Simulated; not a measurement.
Reactions of CH4FGaS, SMILES `[F][GaH][CH2]S`.

Calculated with an electronic-structure code (gas phase, PBE0-D4/def2-TZVP geometries, no zero-point term in ΔE). CCSD(T)/CBS adds triple-zeta CCSD(T) − MP2 to the extrapolated MP2 energy (def2 sets, frozen cores). This one scheme is used for every species. For Ga, Se outer-core shells are correlated without core-valence functions, which leaves a few kJ/mol of doubt a bond. Scalar relativity is left out up to krypton. One conformer a species, not always the lowest. Close contacts that the SMILES don't draw, and that count in the energies: S···Ga 2.77 Å in `[F][GaH][CH2]S`.

Problem. Order these by ΔE at CCSD(T)/CBS, lowest first. (An estimate is asked.)
A. `[F][GaH][CH2]S` + H₂O → `[OH][GaH][F]` + CH₃SH
B. `[F][GaH][CH2]S` + H–F → `FCS` + `[F][GaH2]`
C. `[F][GaH][CH2]S` + `O[SiH3]` → `[F][GaH][O][SiH3]` + CH₃SH
D. `[F][GaH][CH2]S` + `C[SeH]` → `C[Se][GaH][F]` + CH₃SH
E. `[F][GaH][CH2]S` + SiH₄ → `[F][GaH][SiH3]` + CH₃SH
F. `[F][GaH][CH2]S` + `OB[SiH3]` → `[SiH3]BOCS` + `[F][GaH2]`

Solution. D (-112.4 kJ/mol), C (-82.9 kJ/mol), A (-60.7 kJ/mol), E (-19.7 kJ/mol), F (+78.8 kJ/mol), B (+88.2 kJ/mol).

Largest T1 diagnostic: 0.015, for `[OH][GaH][F]`.

Wall-clock times of runs on species here: PBE0-D4/def2-TZVP vibrational analysis (14 runs), 0.8 s to 2.2 min each. They ran on 2 to 4 threads of various AMD EPYC, Arm Neoverse and Intel Xeon processors (where recorded), plus one NVIDIA H100 GPU for one of the runs. Some shared hosts and GPUs; development build.
